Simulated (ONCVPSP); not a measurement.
# Pseudopotential generation for chlorine: ONCV, PBE, scalar-relativistic.

Cl (Z = 17), optimised norm-conserving Vanderbilt (ONCV), made with ONCVPSP 4.0.1 (PBE, scalar-relativistic). Core [Ne], reference 3s1.5 3p5.5. Waves: 3s: rc 0.95 bohr, ncon 5, nbas 8, qcut 5.4 1/bohr, 2 projectors, debl 2 Ha; 3p: rc 1.15 bohr, ncon 4, nbas 8, qcut 7.6 1/bohr, 2 projectors, debl 1 Ha; d scattering state at 0.3 Ha: rc 0.95 bohr, ncon 3, nbas 7, qcut 9.5 1/bohr, local. Local part: the d channel. Core correction: polynomial model core, fcfact 0.25.

(1) Does the generator finish with these settings?

## Answers

(1) No. ONCVPSP 4.0.1 stopped with "optimize: ERROR ps0norm > uunorm, code will stop": the continuity conditions at rc already need more norm inside rc than the all-electron wave has, so norm conservation cannot be met. It happened in the s channel.

Timing: the ONCVPSP run behind this lasted 0.28 s of wall time on one thread (processor not recorded).
